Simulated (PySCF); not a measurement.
Job file and geometry (Å, from GFN2-xTB) of an NMR shielding run on `FC(F)(F)Br`, CBrF3, PySCF 2.14.0, density-fitted response routines, GIAO PBE0/pcSseg-1 NMR shielding, non-relativistic, gas phase; density fitting, a coarse starting grid and PySCF grid level 2 are the driver's defaults:

```
{"job": {"kind": "nmr", "xc": "PBE0", "basis": "pcSseg-1"}, "charge": 0, "multiplicity": 1}
F     -0.581937    -0.607784    -1.074653
C     -0.114565     0.005105    -0.004643
F     -0.600989    -0.582544     1.070966
F     -0.517019     1.260714    -0.022965
Br     1.823131    -0.072639     0.014110
```

Task: Write the output of this run.

Result: 
```
coarse grid: 28416 points
cycle   1  E = -2910.7071731273  dE = -3.204e-01  |g| = 1.129e+00  |ddm| = 2.042e+00
cycle   2  E = -2910.5074948180  dE =  1.997e-01  |g| = 1.508e+00  |ddm| = 1.143e+00
cycle   3  E = -2910.8626346151  dE = -3.551e-01  |g| = 1.821e-01  |ddm| = 7.764e-01
cycle   4  E = -2910.8666894480  dE = -4.055e-03  |g| = 5.014e-02  |ddm| = 1.148e-01
cycle   5  E = -2910.8669146186  dE = -2.252e-04  |g| = 9.478e-03  |ddm| = 3.931e-02
cycle   6  E = -2910.8669291289  dE = -1.451e-05  |g| = 2.387e-03  |ddm| = 1.014e-02
cycle   7  E = -2910.8669303231  dE = -1.194e-06  |g| = 3.636e-04  |ddm| = 2.075e-03
final grid: 59096 points
cycle   8  E = -2910.8668827213  dE = -1.180e-08  |g| = 3.539e-04  |ddm| = 6.916e-04
cycle   9  E = -2910.8668827125  dE =  8.828e-09  |g| = 3.932e-04  |ddm| = 6.026e-04
cycle  10  E = -2910.8668827476  dE = -3.507e-08  |g| = 7.509e-05  |ddm| = 3.337e-04
cycle  11  E = -2910.8668827484  dE = -8.540e-10  |g| = 5.240e-06  |ddm| = 4.857e-05
converged SCF energy = -2910.8668827484

GIAO shielding tensors (ppm)
atom      isotropic    diamagn.    paramagn.     s11        s22        s33       span
  0 F      197.243     471.176    -273.933    142.511    143.148    306.069    163.558
  1 C       43.608     234.544    -190.936     36.512     36.557     57.755     21.243
  2 F      197.213     471.197    -273.984    142.492    143.121    306.025    163.533
  3 F      197.237     471.185    -273.947    142.521    143.182    306.008    163.487
  4 Br    1707.947    3121.002   -1413.055   1067.004   1067.635   2989.201   1922.197
```

Relativistic effects, spin–orbit coupling among them, are left out; they matter for Br and for the light atoms bonded to it.

Size and cost of the density-fitted run: 109 basis functions, 12 s wall time on 1 thread of an x86-64 server CPU, shared host.
